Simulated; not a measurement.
All-electron atom: Ho17+ in [Kr] 4d10 4f4.

All-electron calculation, scalar-relativistic Kohn-Sham, BLYP, spin-polarised, spherical densities, finite nucleus; open shells are filled with parallel spins first (spin-orbit coupling, left out, can overturn this in heavy ions); Fermi nuclear charge, rms radius 5.2022 fm. Program: a radial shooting solver on a logarithmic mesh with Libxc functionals.

Energy parts (Ry):
total: -25034.0140
kinetic: 27085.5170
electron-nucleus: -59810.8637
Hartree: 8203.8914
exchange-correlation: -512.5588

Orbitals (lengths in bohr, moments of r in powers of bohr):
| orbital | occ. | eigenvalue (Ry) | <1/r> | <r^4> |
|---|---|---|---|---|
| 1s down | 1 | -4108.751 | 76.04 | 9.253e-07 |
| 1s up | 1 | -4108.750 | 76.04 | 9.253e-07 |
| 2s up | 1 | -712.2730 | 17.68 | 0.0001447 |
| 2s down | 1 | -712.2683 | 17.68 | 0.0001447 |
| 2p up | 3 | -634.5201 | 16.38 | 0.0001095 |
| 2p down | 3 | -634.5171 | 16.38 | 0.0001095 |
| 3s up | 1 | -182.6193 | 6.517 | 0.005482 |
| 3s down | 1 | -182.4178 | 6.523 | 0.005464 |
| 3p up | 3 | -158.8490 | 6.099 | 0.005769 |
| 3p down | 3 | -158.6487 | 6.106 | 0.005747 |
| 3d up | 5 | -128.6471 | 5.782 | 0.004538 |
| 3d down | 5 | -128.4938 | 5.788 | 0.004513 |
| 4s up | 1 | -59.04995 | 2.823 | 0.1195 |
| 4s down | 1 | -58.65570 | 2.820 | 0.1199 |
| 4p up | 3 | -50.99355 | 2.612 | 0.1493 |
| 4p down | 3 | -50.60945 | 2.608 | 0.1499 |
| 4d up | 5 | -40.10007 | 2.365 | 0.1957 |
| 4d down | 5 | -39.72339 | 2.360 | 0.1974 |
| 4f up | 4 | -27.96557 | 2.047 | 0.2731 |
| 4f down | 0 | -27.57943 | 2.041 | 0.2807 |

The highest occupied level is 4f up at -380.49 eV. The density falls to 0.001 e/bohr^3 at r = 1.65 bohr. The electron density at the nucleus is 8.472e+05 e/bohr^3 (large components only). For comparison, the ionisation energy in NIST's Atomic Spectra Database is 408 eV (theoretical). In exact Kohn-Sham theory the highest level is minus the ionisation energy, but local and semilocal functionals leave it too shallow, through self-interaction and a potential that decays too fast; potentials with the right tail come closer. Spin moment in Bohr magnetons: 4. Summed over all electrons, <r^2> = 8.720 bohr^2, which gives a Langevin (diamagnetic) susceptibility term of -6.91 x 10^-6 cm^3/mol. The spin density at the nucleus is -12.81 e/bohr^3 (1s 0.06, 2s -1.41, 3s -18.89, 4s 7.44).

Timing: the run behind this took 0.21 s on one thread (processor not recorded).
